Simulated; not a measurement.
`[SiH3]C([SiH3])(Cl)Cl` + `O[SiH](Cl)Cl` → `[SiH3]O[SiH](Cl)Cl` + `[SiH3]C(Cl)Cl`  (ligand exchange at the Si–C bond)

Computed with an electronic-structure code on PBE0-D4/def2-TZVP structures; ΔE is electronic, products minus reactants. CBS: MP2 limit from def2 TZ/QZ plus the TZ coupled-cluster correction, frozen cores. This one scheme is used for every species. DFT in def2-TZVPP. One conformer a species, not always the lowest.

`[SiH3]C([SiH3])(Cl)Cl`:

Z-matrix (Å, degrees):
```
Si
C 1 1.897
H 1 1.484 2 108.2
H 1 1.481 2 108.3 3 120.4
H 1 1.484 2 108.2 3 -119.2
Si 2 1.897 1 116.1 3 59.6
Cl 2 1.790 1 107.5 3 -180.0
Cl 2 1.790 1 107.5 3 -60.8
H 6 1.481 2 108.3 1 180.0
H 6 1.484 2 108.2 1 -59.6
H 6 1.484 2 108.2 1 59.6
```

`O[SiH](Cl)Cl`:

```xyz
6

O    -0.553    0.338   -1.173
Si   -0.069   -0.271    0.249
Cl   -0.232    1.113    1.740
Cl    1.884   -0.862    0.173
H    -0.104    1.105   -1.534
H    -0.926   -1.424    0.545
```

`[SiH3]O[SiH](Cl)Cl`:

```xyz
9

Si    0.923   -0.491   -1.206
O    -0.189    0.398   -0.373
Si   -0.954    0.624    1.022
Cl   -2.074   -1.018    1.479
Cl    0.398    0.918    2.520
H     0.962    0.039   -2.588
H     0.515   -1.917   -1.213
H     2.252   -0.349   -0.564
H    -1.832    1.796    0.925
```

`[SiH3]C(Cl)Cl`:

Z-matrix (Å, degrees):
```
Si
C 1 1.897
H 1 1.484 2 108.3
H 1 1.484 2 108.3 3 119.6
H 1 1.480 2 107.7 3 -120.2
Cl 2 1.776 1 109.4 3 -178.5
Cl 2 1.776 1 109.4 3 59.0
H 2 1.088 1 113.4 3 -59.7
```

Task: Is it downhill or uphill in electronic energy at CCSD(T)/CBS, and by how much? (Best estimate.)

Result: The calculation gave: Downhill: ΔE = -105.1 kJ/mol.

Task: What do these levels give: r2SCAN-D4, B2PLYP, PBE0, SCS-MP2/def2-TZVPP, MP2/CBS(def2), CCSD/CBS(def2)? (Estimate.)

Result: Computed: r2SCAN-D4 -103.1, B2PLYP -112.5, PBE0 -101.4, SCS-MP2/def2-TZVPP -111.3, MP2/CBS(def2) -103.1, CCSD/CBS(def2) -111.1 kJ/mol.

Largest T1 diagnostic among the species: 0.011.

From PBE to PBE0 (25 % exact exchange), in def2-TZVPP and without D4, ΔE moves by −7.3 kJ/mol. The D4 term adds +7.0 kJ/mol with B3LYP and +3.4 kJ/mol with PBE0; it sums over pairs of atoms, weighted by their polarisabilities, and B3LYP, whose exchange is more repulsive, gets the larger term. In def2-TZVPP, CCSD(T) changes the Hartree–Fock value by +33.5 kJ/mol (the triples alone add +5.9 kJ/mol) and MP2 changes it by +35.6 kJ/mol.

B3LYP here is the variant with VWN-RPA as its local correlation; programs differ in this.

Wall-clock times of runs on species here (6 to 11 atoms): PBE0-D4/def2-TZVPP single point (4 runs), 2.6 to 8.5 s each on 2 to 4 threads; r2SCAN-D4/def2-TZVPP single point (4 runs), 3.2 to 9.5 s each on 2 to 4 threads; PBE0-D4/def2-TZVP relaxation (4 runs), 19 to 54 s each on 2 to 4 threads; CCSD(T)/def2-TZVPP single point (4 runs), 31 s to 4 min each on 2 to 4 threads, plus one NVIDIA H100 GPU for one of the runs; PBE0-D4/def2-TZVP vibrational analysis (2 runs), 85 to 99 s each on 2 to 4 threads. They ran on Arm Neoverse V1 or Intel Xeon 6975P-C (where recorded). Some hosts and some GPUs were shared with other jobs. The program was a development build.
